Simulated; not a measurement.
All-electron atom: the copper ion Cu25+ in [He] 2s2.

Method: scalar-relativistic Kohn-Sham, LDA (Slater exchange, VWN5 correlation), spin-polarised, spherical densities, finite nucleus; Fermi nuclear charge, rms radius 3.8823 fm; computed with a radial shooting solver on a logarithmic mesh with Libxc functionals.

Energy parts (eV):
total: -27643.487
kinetic: 28230.473
electron-nucleus: -57153.970
Hartree: 1853.346
exchange-correlation: -573.336

Orbitals (lengths in bohr, moments of r in powers of bohr; r(max) is where P^2 peaks; r(90%) holds 90 % of the orbital's charge):
| orbital | occ. | eigenvalue (eV) | r(max) | r(90%) |
|---|---|---|---|---|
| 1s | 2 | -10559.81 | 0.03409 | 0.0926 |
| 2s | 2 | -2429.239 | 0.1859 | 0.329 |
| 2p | 0 | -2348.905 | 0.1461 | 0.296 |
| 3s | 0 | -1030.773 | 0.4781 | 0.719 |
| 3d | 0 | -986.3606 | 0.3424 | 0.605 |

The highest occupied level is 2s at -2429.2 eV. The electron density at the nucleus is 2.259e+04 e/bohr^3 (large components only).

Cost: the calculation behind this needed 0.82 s of wall time on one thread (processor not recorded).
